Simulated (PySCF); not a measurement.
**EPR parameters of C5H8NOSi**

Compound: C5H8NOSi (doublet state).
Cartesian coordinates in Å at the GFN2-xTB level; atoms count from 1:
```
atom  x, y, z in Å
N1    -2.571    2.034    0.238
C2    -1.743    1.387   -0.220
C3    -0.714    0.561   -0.759
C4    -1.052   -0.945   -0.497
C5    -0.397   -1.365    0.759
C6     0.999   -0.915    0.898
Si7    0.950    0.860    0.150
O8     2.025    1.153   -1.037
H9    -0.649    0.768   -1.830
H10   -2.131   -1.106   -0.470
H11   -0.647   -1.508   -1.346
H12   -0.982   -1.630    1.620
H13    1.670   -1.515    0.272
H14    1.354   -0.991    1.922
H15    0.933    1.912    1.158
H16    2.950    1.311   -0.870
```

The hyperfine couplings belong to this conformer and change with its torsions.

The species is `N#C[C@@H]1C[CH]C[Si@H]1O` [radical].

Computed with PySCF, UKS B3LYP, pcH-1 on C H N O Si, non-relativistic, mean-field spin-orbit, GIAO. One conformer (not necessarily the lowest) at the GFN2-xTB geometry, without solvent, vibrations or thermal averaging. Couplings are sensitive to structure, and on GFN2-xTB geometries they can be far from those on DFT ones. No stability test was run, so a lower SCF solution isn't excluded.

```json
{
  "g1, g2, g3": "2.00180, 2.00276, 2.00297",
  "g_iso": "2.00251",
  "Form of g": "rhombic: the two nearest values differ by 18 % of g3 − g1",
  "⟨S²⟩": "0.7540 (exact 0.7500)",
  "Total energy": "-614.82835 Eh"
}
```

Hyperfine couplings atom by atom, in MHz; T1 to T3 are the principal values of the dipolar part; ρ(0) is the spin density at the nucleus:

```tsv
atom	isotope	a_iso	of which spin–orbit	T1	T2	T3	Mulliken spin population	ρ(0) (bohr⁻³)
N1	14N	0.5	0.0	-0.7	-0.4	1.1	0.01	0.0015
C2	13C	-3.9	0.0	-1.3	0.0	1.3	-0.01	-0.0034
C3	13C	53.2	0.0	-4.3	-3.5	7.8	0.04	0.0474
C4	13C	-24.9	0.0	-1.8	-0.8	2.6	-0.07	-0.0221
C5	13C	113.6	-0.1	-76.6	-76.5	153.1	0.98	0.1012
C6	13C	-31.3	0.0	-2.8	0.2	2.5	-0.08	-0.0279
Si7	29Si	-99.6	0.1	-13.4	6.3	7.2	0.05	0.1122
O8	17O	-1.4	0.0	-3.5	1.6	1.9	0.01	0.0023
H9	1H	4.9	0.0	-3.0	-1.4	4.4	0.00	0.0011
H10	1H	6.0	0.0	-5.1	-3.6	8.7	0.00	0.0013
H11	1H	99.1	0.0	-5.2	-4.1	9.4	0.04	0.0222
H12	1H	-57.7	0.0	-37.1	0.2	36.9	-0.04	-0.0129
H13	1H	132.5	0.0	-5.3	-3.9	9.2	0.05	0.0296
H14	1H	4.7	0.0	-4.4	-3.4	7.8	0.00	0.0010
H15	1H	4.4	0.0	-1.9	-1.3	3.2	0.00	0.0010
H16	1H	-0.8	0.0	-1.6	-0.8	2.5	0.00	-0.0002
```

The largest Mulliken spin populations are on C5 (+0.98), C6 (-0.08) and C4 (-0.07). C5 is the only atom above +0.15. The positive populations add up to 1.20 and the negative ones to -0.20, together 2S = 1. The angles at C5 add up to 356.1°, so it is nearly planar; its axial dipolar tensor and the negative coupling of its proton fit spin in a p orbital normal to that plane.

Under fast tumbling the dipolar parts average out, and these isotropic splittings remain (the largest six): 1 × 1H (H13, I = 1/2, 2 lines) with 4.73 mT, 1 × 1H (H11, I = 1/2, 2 lines) with 3.54 mT, 1 × 1H (H12, I = 1/2, 2 lines) with 2.06 mT, 1 × 1H (H10, I = 1/2, 2 lines) with 0.21 mT, 1 × 1H (H9, I = 1/2, 2 lines) with 0.18 mT and 1 × 1H (H14, I = 1/2, 2 lines) with 0.17 mT.

The 13C coupling of C5 (113.6 MHz) shows only in satellite lines or after enrichment, since that isotope makes up about 1.07 % of natural carbon.

The 29Si coupling of Si7 (-99.6 MHz) shows only in satellite lines or after enrichment, since that isotope makes up about 4.7 % of natural silicon.

Time and hardware: the PySCF run behind this (16 atoms in its input) needed 2.8 min of wall time on one thread of Arm Neoverse N1, with a peak memory of 0.97 GiB. The host was shared with other jobs.
